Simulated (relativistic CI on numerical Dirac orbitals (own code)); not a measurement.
What each ingredient does to the levels of Lr85+

Base calculation: Dirac-Coulomb-Breit CI, separate exchange-only KLI orbitals for each configuration, a model potential for QED, unscaled Slater integrals.

CI space (outside the closed core [Ne]): 3s2 3p6, 3s2 3p5 3d, 3s 3p6 3d, 3s2 3p5 4s, 3s2 3p5 4p, 3s2 3p5 4d, 3s2 3p5 4f, 3s 3p6 4s, 3p6 3d2, 3p5 3d3, 3p5 3d2 4s, 3p5 3d2 4p, 3p5 3d2 4d, 3p5 3d2 4f, 3p6 3d 4s, 3p5 3d 4s2, 3p5 3d 4s 4p, 3p5 3d 4s 4d, 3p5 3d 4s 4f. Double excitations out of closed p, d and f shells are left out; levels of such configurations are missing from the list, as are those of other unlisted configurations, and high levels can miss mixing partners.

Variants: (1) QED terms removed. Shifts of the energy above 3s2 3p6 1S_0, in eV, for the lowest level and the first level of each name with at least 55 % of one term (blank where a level changes its place among those of its configuration and J or its character, or is not in the variant):

```tsv
Level	Base	Δ(1)
3s2 3p6 1S_0	0.00	0.00
3s2 3p5 3d 3P°_0	367.93	+3.93
3s2 3p5 3d 3P°_1	387.29	+3.93
3s2 3p5 3d 3F°_4	738.70	+3.20
3s2 3p5 3d 3D°_3	764.61	+3.20
3s2 3p5 3d 1P°_1	809.50	+3.21
3s2 3p5 3d 3F°_2	2212.36	+4.16
3s 3p6 3d 3D_1	2592.84	+18.70
3s 3p6 3d 3D_2	2604.63	+18.71
3s 3p6 3d 3D_3	2953.13	+17.97
3s 3p6 3d 1D_2	2976.10	+17.98
3s2 3p5 4s 3P°_2	4919.05	-3.71
3s2 3p5 4s 1P°_1	4925.55	-3.71
3p6 3d2 3F_2	5211.02	+37.66
```

At this charge energies of transitions that change n are usually good to better than 1 %, and those within a shell (Δn = 0) to a few per cent.

Ionisation energy from the two ground configurations alone: base 12709.7 eV; QED terms removed 12713.3 eV. The NIST ASD value (theoretical) is 12710 eV.

LS names give the leading component of a level, which can be under half, so a name can repeat, a term be missing and a line seem to break the LS rules.

Cost: of two timed runs behind this, the shorter took 0.74 s of wall time and the longer 1.4 s, on one thread of Arm Neoverse V2. The hosts were shared with other jobs, which can slow a run.
